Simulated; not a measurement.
Consider the substitution at a C–C bond: `BN=CC` + CH₃SH → `BN=CSC` + CH₄.

Isolated molecules relaxed with PBE0-D4/def2-TZVP; ΔE leaves out vibrations. CCSD(T)/CBS adds triple-zeta CCSD(T) − MP2 to the extrapolated MP2 energy (def2 sets, frozen cores). This one scheme is used for every species. Functionals use def2-TZVPP. Each species was taken in one conformer, which may not be the lowest.

(1) Is it downhill or uphill in electronic energy at CCSD(T)/CBS, and by how much? (Best estimate.)

(2) What do these levels give: PBE0-D4, ωB97M-V, PBE0, HF/def2-TZVPP, MP2/def2-QZVPP, MP2/CBS(def2)? (Best estimate.)

Largest T1 diagnostic among the species: 0.015.

Results:

(1) The calculation gave: Downhill: ΔE = -0.25 eV.

(2) The program gave: PBE0-D4 -0.30, ωB97M-V -0.24, PBE0 -0.26, HF/def2-TZVPP -0.06, MP2/def2-QZVPP -0.34, MP2/CBS(def2) -0.34 eV.

From PBE to PBE0 (25 % exact exchange), in def2-TZVPP and without D4, ΔE moves by +0.06 eV. In def2-TZVPP, CCSD(T) changes the Hartree–Fock value by −0.18 eV (the triples alone add −0.06 eV) and MP2 changes it by −0.27 eV. The D4 term adds −0.08 eV with B3LYP and −0.04 eV with PBE0; it sums over pairs of atoms, weighted by their polarisabilities, and B3LYP, whose exchange is more repulsive, gets the larger term.

B3LYP here is the variant with VWN-RPA as its local correlation; programs differ in this.

Wall times of runs on species here (5 to 11 atoms): B97M-V/def2-TZVPP single point (3 runs), 0.9 to 7.5 s each; CCSD(T)/def2-TZVPP single point (4 runs), 0.55 s to 2.1 min each. They ran on 2 to 4 threads of various Arm Neoverse and Intel Xeon processors (where recorded). Some hosts were shared with other jobs. The program was a development build.
